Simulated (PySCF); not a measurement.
Here is a job for PySCF.
```python
from pyscf import gto, scf, dft

mol = gto.M(
    atom='''
C     2.262366    0.643357   -0.110006
C     1.448160   -0.333637    0.277058
C     0.021908   -0.270846    0.128086
C    -1.054206   -1.036868    0.394829
C    -1.898711    0.056510   -0.185697
O    -0.682483    0.792534   -0.426697
H     1.868050    1.538518   -0.560353
H     3.329683    0.578619    0.009749
H     1.817606   -1.242766    0.731829
H    -1.256202   -1.993360    0.823717
H    -2.556102    0.590992    0.500699
H    -2.420274   -0.163371   -1.117683
''',
    basis='def2-svpd',
    charge=0,
    spin=0,
    verbose=4,
    max_memory=1800,
)

mf = dft.RKS(mol)
mf.xc = 'camb3lyp'
mf = mf.density_fit(auxbasis='def2-universal-jkfit')
mf.kernel()
```

Predict the Mulliken (on the basis functions themselves) charges in atom order from DF-CAMB3LYP/def2-SVPD in PySCF.

C1 0.37, C2 -0.20, C3 0.61, C4 -0.06, C5 1.23, O6 -0.76, H7 -0.16, H8 -0.09, H9 0.03, H10 -0.56, H11 -0.20, H12 -0.20

The diffuse functions of def2-SVPD spoil this partition: the strongly positive C5 and the negative hydrogens are artefacts of the basis, not the molecule's real polarity.

Estimate the HOMO energy that DF-CAMB3LYP/def2-SVPD returns for this input.

-7.64 eV

Predict the number of basis functions from DF-CAMB3LYP/def2-SVPD.

171

Give the nuclear repulsion energy, which depends on the geometry alone and not on the functional or basis.

216.0587 Eh
